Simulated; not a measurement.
**MP2, SCS-MP2 and SOS-MP2 from spin components**

System: C₄H₇ (SMILES [CH-]1CCC1), charge -1, singlet, geometry from GFN2-xTB (a gas-phase anion, which may not be bound at this level). Level: MP2/def2-SVP run with an electronic-structure code. Sums are taken with unrounded values, so a last digit can differ.

Input for the program:
Input:
```yaml
crystal:
  periodic: [false, false, false]
  atoms:
    - {symbol: C, position_ang: [0.00517132, 1.09925244, -0.34269289]}
    - {symbol: C, position_ang: [-0.00709196, -1.01871233, -0.00830742]}
    - {symbol: C, position_ang: [-1.07652487, 0.07011928, 0.08516265]}
    - {symbol: C, position_ang: [1.07848492, 0.05524076, 0.06995662]}
    - {symbol: H, position_ang: [0.01625217, 1.98354431, 0.36244730]}
    - {symbol: H, position_ang: [-0.01744288, -1.52642944, -0.97846478]}
    - {symbol: H, position_ang: [-0.00686701, -1.79084704, 0.77907723]}
    - {symbol: H, position_ang: [-1.49140270, 0.13217959, 1.11834808]}
    - {symbol: H, position_ang: [-1.94429847, -0.05926635, -0.58796451]}
    - {symbol: H, position_ang: [1.50871792, 0.11146630, 1.09717884]}
    - {symbol: H, position_ang: [1.93480455, -0.08604828, -0.61533597]}
basis:
  gaussian:
    orbitals: def2-SVP
total_charge: -1
magnetization: {spin_polarized: false}
correlation: {method: mp2}
```

It gave an SCF energy of -155.278486 Eh, a same-spin correlation energy of -0.133926 Eh and an opposite-spin one of -0.440088 Eh.

Work out the MP2, SCS-MP2 (6/5 and 1/3) and SOS-MP2 (1.3 and 0) correlation and total energies.

MP2: -0.440088 + (-0.133926) = -0.574014 Eh, total -155.852500 Eh, as the program printed. SCS-MP2: 1.2 × (-0.440088) + (-0.133926)/3 = -0.572748 Eh, total -155.851233 Eh. SOS-MP2: 1.3 × (-0.440088) = -0.572114 Eh, total -155.850600 Eh. Opposite spins carry 77 % of the MP2 correlation; same-spin pairs are already kept apart by exchange.
